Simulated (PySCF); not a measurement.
The PySCF input:
```python
from pyscf import gto, scf, dft, solvent

mol = gto.Mole()
mol.atom = '''
    Si    0.86727917   -0.23515425    0.57326676
    H     2.08228897   -0.46899386   -0.18104711
    Cl   -0.83671749    0.22124431   -0.46145220
'''
mol.basis = 'def2-tzvp'
mol.spin = 2
mol.verbose = 4
mol.build()

mf = dft.UKS(mol)
mf.xc = 'b3lyp'
mf = mf.PCM()
mf.with_solvent.method = 'C-PCM'
mf.with_solvent.eps = 32.613
mf.kernel()
```

Q: What nuclear repulsion energy does PySCF print for this geometry?

A: 69.6811 Eh

Q: What HOMO energy does B3LYP/def2-TZVP, C-PCM(methanol) give?

A: -5.05 eV

The HOMO is the highest occupied spin-up level of the triplet set by `mol.spin = 2`. The ground state of HSiCl is a singlet. The nuclear repulsion depends only on the geometry, not on the functional, solvent or spin state.
